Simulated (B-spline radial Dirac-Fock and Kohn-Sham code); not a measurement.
These are calculated numbers from a radial atomic solver; the model is multi-electron Dirac-Fock with separately optimised hole states, Breit and Lamb-shift corrections added in first order. Free atoms and ions in their tabulated ground configurations, energies from the vacuum level.

Question: Order these levels by binding energy, lowest first.
A. Rh²⁺ 4p3/2
B. K⁴⁺ 3p
C. Ta⁺ 5p1/2
D. Sm⁴⁺ 5p1/2
E. Po⁵⁺ 6s
F. Zr 4s

Answer: C (59.11 eV), F (65.05 eV), E (69.05 eV), D (73.77 eV), B (79.01 eV), A (80.70 eV).
